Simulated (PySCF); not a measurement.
Point-charge models of `C=C[P]([GeH3])CC` against its computed dipole.

Coordinates (PBE0-D3(BJ)/def2-SVP, Å) and charges (e) from the PBE0/pcSseg-1 density (PySCF):

```tsv
atom	x	y	z	Mulliken	IAO	Hirshfeld	ESP-fitted
C1	2.121	-1.196	-1.139	-0.1345	-0.2863	-0.0897	-0.4408
C2	0.983	-0.534	-0.908	-0.4239	-0.3333	-0.0966	+0.0713
P3	0.521	0.077	0.754	+0.1503	+0.2516	+0.0681	-0.2945
Ge4	0.785	2.338	0.290	+0.0731	+0.2803	+0.2332	+0.1648
C5	-1.341	-0.018	0.622	-0.4845	-0.4158	-0.1091	+0.1207
C6	-1.834	-1.456	0.706	-0.2635	-0.4065	-0.1180	-0.3111
H7	2.395	-1.529	-2.145	+0.1286	+0.1511	+0.0501	+0.1651
H8	2.823	-1.424	-0.330	+0.1269	+0.1501	+0.0454	+0.2058
H9	0.297	-0.332	-1.744	+0.1406	+0.1391	+0.0406	+0.0952
H10	0.211	3.170	1.454	+0.0025	-0.0760	-0.0707	-0.0348
H11	0.054	2.737	-1.012	-0.0067	-0.0851	-0.0730	-0.0634
H12	2.287	2.639	0.141	+0.0110	-0.0677	-0.0678	-0.0194
H13	-1.749	0.578	1.456	+0.1552	+0.1447	+0.0389	+0.0648
H14	-1.689	0.460	-0.310	+0.1472	+0.1310	+0.0330	+0.0146
H15	-2.933	-1.503	0.660	+0.1257	+0.1416	+0.0422	+0.0689
H16	-1.439	-2.063	-0.125	+0.1262	+0.1392	+0.0355	+0.0923
H17	-1.512	-1.934	1.644	+0.1258	+0.1418	+0.0378	+0.1006
```

**Question.** Form Σ q r in debye for every column and set it beside the full dipole.

**Answer.** The full density gives (-0.76, -0.26, -0.86) D, 1.18 D in size; dipole vectors point from the negative to the positive end.

```
    scheme     μx     μy     μz  size (D)  share of the full size (%)  angle to the full dipole (°)
  Mulliken   0.19   0.10   0.43      0.48                          41                           163
       IAO   0.32   0.10   0.88      0.94                          80                           158
 Hirshfeld   0.13  -0.22   0.28      0.38                          32                           128
ESP-fitted  -0.75  -0.26  -0.81      1.14                          96                             1
```

**Question.** Which set comes closest?

**Answer.** Length of the difference vector: ESP-fitted 0.05 D, Hirshfeld 1.45 D, Mulliken 1.64 D, IAO 2.08 D. Closest: ESP-fitted. The schemes that divide the density aren't constrained to reproduce the dipole.

**Question.** What is left for the Hirshfeld atoms' own dipoles?

**Answer.** The Hirshfeld atoms' densities add up to the full density, so μ = Σ q r + Σ (atomic dipoles). The atomic dipoles sum to (-0.76, -0.26, -0.86) − (0.13, -0.22, 0.28) = (-0.89, -0.04, -1.14) D, 1.45 D in size.

**Question.** With the origin at the mean of the coordinates, (-0.001, 0.000, 0.001) Å, which are the largest single terms, by size, of the ESP-fitted dipole along the direction of the full one?

**Answer.** C6 -1.48, P3 +1.28, H8 -1.25, Ge4 -0.98, H16 +0.66 D; all 17 atoms together +1.14 D. The single terms depend on the origin, their sum doesn't.

**Question.** Give the size of the full dipole in other units.

**Answer.** 1.18 D = 0.464 au = 0.246 e·Å = 3.93 × 10⁻³⁰ C·m.

One conformer (not necessarily the lowest) at the PBE0-D3(BJ)/def2-SVP geometry, without solvent, vibrations or thermal averaging. The calculation is non-relativistic, for germanium too.

The values belong to the conformer `[CH2:1]=[CH:2][P:3]([GeH3:4])[CH2:5][CH3:6]`: C1–C2–P3–Ge4 110°, C2–P3–C5–C6 74°.

Timing: the PBE0/pcSseg-1 NMR shielding run behind this (17 atoms in its input) needed 40 s of wall time on one thread of Arm Neoverse V1, with a peak memory of 0.82 GiB. The host was shared with other jobs.
